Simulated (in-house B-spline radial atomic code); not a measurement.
The numbers below are computed, except where a source is named.
C6 from the polarisability at imaginary frequency: the thorium ion Th⁴⁺

CAM-B3LYP linear response of the closed shell [Xe] 4f14 5d10 6s2 6p6, from a B-spline radial code for spherical atoms; scalar-relativistic (spin-free one-electron X2C), finite nucleus, no spin-orbit coupling; shells from n = 4 respond.

The dispersion coefficient of two like species is C6 = (3/π) ∫ α(iu)² du from 0 to ∞.

```json
{"u (hartree)": "0", "α(iu) (bohr³)": "7.602"}
{"u (hartree)": "0.335", "α(iu) (bohr³)": "6.987"}
{"u (hartree)": "0.783", "α(iu) (bohr³)": "5.218"}
{"u (hartree)": "1.34", "α(iu) (bohr³)": "3.428"}
{"u (hartree)": "2.24", "α(iu) (bohr³)": "1.961"}
{"u (hartree)": "3.35", "α(iu) (bohr³)": "1.187"}
{"u (hartree)": "5.03", "α(iu) (bohr³)": "0.6822"}
{"u (hartree)": "7.83", "α(iu) (bohr³)": "0.3537"}
{"u (hartree)": "11.2", "α(iu) (bohr³)": "0.2029"}
{"u (hartree)": "16.8", "α(iu) (bohr³)": "0.1075"}
{"u (hartree)": "28", "α(iu) (bohr³)": "0.04821"}
{"u (hartree)": "55.9", "α(iu) (bohr³)": "0.01554"}
```

Question: Fit one oscillator, α(iu) = α(0)/(1 + u²/ω²), through u = 2.24 and estimate C6.

Answer: From α(0)/α(iu) − 1 = 7.602/1.961 − 1 = 2.8766, ω = u/√2.8766 = 1.3207 hartree (35.9 eV). London's formula gives C6 = (3/4) α(0)² ω = 0.75 × 7.602² × 1.3207 = 57.24 hartree·bohr⁶, and the oscillator holds f = α(0) ω² = 13.26 electrons, of a sum of oscillator strengths of 66.0.

Question: How does that compare with the full integral?

Answer: The program's quadrature over all excitations gives C6 = 54.24, so the single oscillator is off by +5.5 %. At the last point the fit gives α = 0.00424 against 0.0155: higher excitations, and deeper shells where there are any, keep the true curve higher at large u.

The calculation behind this needed 3.8 s of wall time on one thread of Intel Xeon 6975P-C (Granite Rapids). The host was shared, so the time is rough.
